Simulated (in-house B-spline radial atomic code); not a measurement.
## Binding energies in U2+

NIST's tabulated ground configuration is [Rn] 5f4; each binding energy is the energy of the ion with one electron taken from that subshell, relaxed, less that of the parent. All numbers are computed (Dirac-Kohn-Sham B3LYP, spherical fractional occupations; Fermi nucleus of rms radius 5.8571 fm) with a B-spline radial code for spherical atoms, not measured. Energies include first-order Breit, QED and recoil terms.

Caution: exact exchange at fractional occupations of open shells leaves self-interaction of up to several eV.

| subshell | X-ray name | binding energy (eV) | -ε (eV) | relaxation (eV) |
| --- | --- | --- | --- | --- |
| 1s | K | 115852 | 115814.7 | -692.5 |
| 2s | L1 | 21704.4 | 21677.6 | -126.8 |
| 2p1/2 | L2 | 20988.1 | 20917.7 | -168.3 |
| 2p3/2 | L3 | 17173.3 | 17089.6 | -139.4 |
| 3s | M1 | 5510.7 | 5496.0 | -36.2 |
| 3p1/2 | M2 | 5165.3 | 5146.3 | -39.6 |
| 3p3/2 | M3 | 4288.5 | 4262.5 | -37.1 |
| 3d3/2 | M4 | 3739.5 | 3701.9 | -45.4 |
| 3d5/2 | M5 | 3562.2 | 3522.8 | -44.6 |
| 4s | N1 | 1426.7 | 1416.2 | -15.8 |
| 4p1/2 | N2 | 1268.7 | 1257.6 | -15.9 |
| 4p3/2 | N3 | 1040.2 | 1026.6 | -15.9 |
| 4d3/2 | N4 | 786.6 | 771.7 | -16.0 |
| 4d5/2 | N5 | 744.7 | 729.2 | -16.1 |
| 4f5/2 | N6 | 411 | 394.1 | -16.8 |
| 4f7/2 | N7 | 400.3 | 383.0 | -16.8 |
| 5s | O1 | 331.6 | 324.8 | -8.1 |
| 5p1/2 | O2 | 269.4 | 262.6 | -7.8 |
| 5p3/2 | O3 | 215.6 | 208.0 | -7.9 |
| 5d3/2 | O4 | 123.3 | 116.1 | -7.4 |
| 5d5/2 | O5 | 115.4 | 108.0 | -7.4 |
| 6s | P1 | 65.44 | 60.44 | -5.24 |
| 6p1/2 | P2 | 47.06 | 42.29 | -4.94 |
| 6p3/2 | P3 | 38.3 | 33.46 | -4.89 |
| 5f | - | 18.46 | 12.62 | -5.75 |

Relaxation = -ε minus the binding energy without Breit, QED and recoil terms. With a density functional, K lines can miss by some tenths of a per cent, more in light atoms. For a density functional the relaxation so defined is negative, because -ε of a Kohn-Sham level is smaller than the binding energy.

Emission lines follow as differences of binding energies, with λ = 12398.42 eV·Å / E:

```json
{"line": "K-L3", "holes": "1s → 2p3/2", "energy (eV)": "98678.6", "wavelength (Å)": "0.12564"}
{"line": "K-L2", "holes": "1s → 2p1/2", "energy (eV)": "94863.8", "wavelength (Å)": "0.1307"}
{"line": "K-M3", "holes": "1s → 3p3/2", "energy (eV)": "111563.4", "wavelength (Å)": "0.11113"}
{"line": "L3-M5", "holes": "2p3/2 → 3d5/2", "energy (eV)": "13611.1", "wavelength (Å)": "0.91091"}
{"line": "L2-M4", "holes": "2p1/2 → 3d3/2", "energy (eV)": "17248.6", "wavelength (Å)": "0.71881"}
{"line": "L1-M3", "holes": "2s → 3p3/2", "energy (eV)": "17415.9", "wavelength (Å)": "0.7119"}
{"line": "L3-M1", "holes": "2p3/2 → 3s", "energy (eV)": "11662.6", "wavelength (Å)": "1.0631"}
{"line": "L2-N4", "holes": "2p1/2 → 4d3/2", "energy (eV)": "20201.5", "wavelength (Å)": "0.61374"}
{"line": "M5-N7", "holes": "3d5/2 → 4f7/2", "energy (eV)": "3161.9", "wavelength (Å)": "3.9212"}
{"line": "M4-N6", "holes": "3d3/2 → 4f5/2", "energy (eV)": "3328.5", "wavelength (Å)": "3.7249"}
```

Task: What screening constant σ does Moseley's law, E = (3/4)·13.6057 eV·(Z - σ)², need for K-L3?

Result: σ = -6.34.

Moseley's non-relativistic formula needs a falling, then negative, screening constant for heavy elements, because relativity binds the 1s electron more strongly than the formula allows.

Task: What does it cost to remove both a 4d5/2 and a 4f7/2 electron?

Result: 1181.3 eV, which is 36.18 eV more than the two single binding energies together.

Task: What does it cost to remove both a 1s and a 4p1/2 electron?

Result: 117190 eV, which is 67.42 eV more than the two single binding energies together.

Task: What does it cost to remove both a 3p1/2 and a 5p3/2 electron?

Result: 5403.3 eV, which is 22.45 eV more than the two single binding energies together.

Time and hardware: 38 timed runs behind this took 1.7 to 2.3 s of wall time each (median 1.9 s), on one thread (processor not recorded).
